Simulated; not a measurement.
ClH$_{3}$O$_{2}$Sn, SMILES `[OH][SnH]([OH])[Cl]`. Total charge 0; spin multiplicity 1. Sn takes the def2 core potential.

Z-matrix (Å, degrees):
```
Sn
O 1 1.941
Cl 1 2.324 2 109.6
O 1 1.948 2 107.4 3 -113.1
H 1 1.688 2 108.3 3 122.6
H 2 0.961 1 113.2 3 71.2
H 4 0.961 1 112.3 2 119.9
```

Problem. What are the harmonic wavenumbers in cm⁻¹ at PBE0-D4/def2-TZVP (finite differences of forces, unscaled)? (Estimate.)

Solution. The calculation gave: 105, 138, 169, 184, 233, 373, 538, 551, 643, 654, 862, 871, 2017, 3882, 3885.

Problem. Is this a minimum?

Solution. Yes, all 15 modes are real.

Problem. Give the ideal-gas thermochemistry at 298.15 K and 1 bar (rigid rotor, harmonic oscillator; point group C1, symmetry number 1).

Solution. Zero-point energy 90.3 kJ/mol; H(298) − E = 111.3 kJ/mol; entropy 355.1 J/(mol·K), of which translation 174.2, rotation 113.8, vibration 67.0; G(298) − E = 5.4 kJ/mol.

Wall times of runs on this molecule (7 atoms): PBE0-D4/def2-TZVP relaxation, 33 s; PBE0-D4/def2-TZVP vibrational analysis, 1.8 min. They ran on 2 threads (processor not recorded). The program was a development build.
